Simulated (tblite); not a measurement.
C5H10B2Cl2.
SMILES with atom numbers: `[Cl:1][B:2]([Cl:3])[C@@H:4]1[BH:5][CH2:6][CH2:7][CH2:8][CH2:9]1` (hydrogens: H10 on C4; H11 on B5; H12, H13 on C6; H14, H15 on C7; H16, H17 on C8; H18, H19 on C9)

Computed with GFN2-xTB (tblite), gas phase: L-BFGS steps from a force-field or distance-geometry start until the largest atomic force falls under 0.01 eV/Å.

At the end of the run (lengths in Å): Cl1–B2 1.720, B2–Cl3 1.727, C4–C9 1.543, C4–B5 1.589, C6–C7 1.532, C9–H18 1.092, B5–C6 1.567, B2–C4–C9 115.0°, C7–C8–C9 111.0°, B5–C6–C7 115.5°, Cl1–B2–C4 122.4°, Cl1–B2–C4–B5 106°, B2–C4–B5–C6 -109°, C4–B5–C6–C7 -20°, H10–C4–B2–Cl1 -141°, H10–C4–B5–C6 138°.

Problem. These geometries were met on the way; a selection of coordinates is given. Order them by energy above the end point, lowest first.
A. Cl1–B2 1.735, B2–Cl3 1.722, C4–C9 1.558, C4–B5 1.625, C6–C7 1.542, C9–H18 1.072, B5–C6 1.568, B2–C4–C9 119.1°, C7–C8–C9 105.1°, B5–C6–C7 110.5°, Cl1–B2–C4 118.5°, Cl1–B2–C4–B5 57°, B2–C4–B5–C6 -133°, C4–B5–C6–C7 -10°, H10–C4–B2–Cl1 167°, H10–C4–B5–C6 112°
B. Cl1–B2 1.710, B2–Cl3 1.712, C4–C9 1.540, C4–B5 1.583, C6–C7 1.520, C9–H18 1.101, B5–C6 1.573, B2–C4–C9 121.1°, C7–C8–C9 106.0°, B5–C6–C7 111.2°, Cl1–B2–C4 120.8°, Cl1–B2–C4–B5 67°, B2–C4–B5–C6 -133°, C4–B5–C6–C7 -12°, H10–C4–B2–Cl1 175°, H10–C4–B5–C6 116°
C. Cl1–B2 1.856, B2–Cl3 1.862, C4–C9 1.506, C4–B5 1.580, C6–C7 1.499, C9–H18 1.123, B5–C6 1.595, B2–C4–C9 112.5°, C7–C8–C9 105.2°, B5–C6–C7 109.7°, Cl1–B2–C4 117.1°, Cl1–B2–C4–B5 46°, B2–C4–B5–C6 -133°, C4–B5–C6–C7 -7°, H10–C4–B2–Cl1 163°, H10–C4–B5–C6 109°
D. Cl1–B2 1.717, B2–Cl3 1.722, C4–C9 1.567, C4–B5 1.606, C6–C7 1.535, C9–H18 1.094, B5–C6 1.570, B2–C4–C9 116.7°, C7–C8–C9 107.8°, B5–C6–C7 112.0°, Cl1–B2–C4 123.5°, Cl1–B2–C4–B5 70°, B2–C4–B5–C6 -128°, C4–B5–C6–C7 -13°, H10–C4–B2–Cl1 -176°, H10–C4–B5–C6 120°
E. Cl1–B2 1.723, B2–Cl3 1.733, C4–C9 1.551, C4–B5 1.591, C6–C7 1.528, C9–H18 1.091, B5–C6 1.563, B2–C4–C9 114.7°, C7–C8–C9 110.8°, B5–C6–C7 114.3°, Cl1–B2–C4 123.0°, Cl1–B2–C4–B5 73°, B2–C4–B5–C6 -127°, C4–B5–C6–C7 -12°, H10–C4–B2–Cl1 -174°, H10–C4–B5–C6 121°

Solution. E (0.100 eV), D (0.167 eV), B (0.302 eV), A (0.497 eV), C (1.137 eV).

| step | E above end (eV) | rms distance from the end, all atoms (Å) | largest force (eV/Å) | rms shift of all bonds from the end (Å) |
| --- | --- | --- | --- | --- |
| 17 | 0.100 | 0.332 | 0.175 | 0.004 |
| 11 | 0.167 | 0.363 | 0.403 | 0.009 |
| 5 | 0.302 | 0.398 | 0.555 | 0.007 |
| 2 | 0.497 | 0.412 | 1.070 | 0.014 |
| 0 | 1.137 | 0.427 | 2.866 | 0.048 |

Rows stand in the order of the answer.

The GFN2-xTB geometry optimisation behind this (19 atoms in its input) took 1.3 s on one thread of Arm Neoverse N1, with a peak memory of 0.18 GiB. The host was shared, so the time is rough.
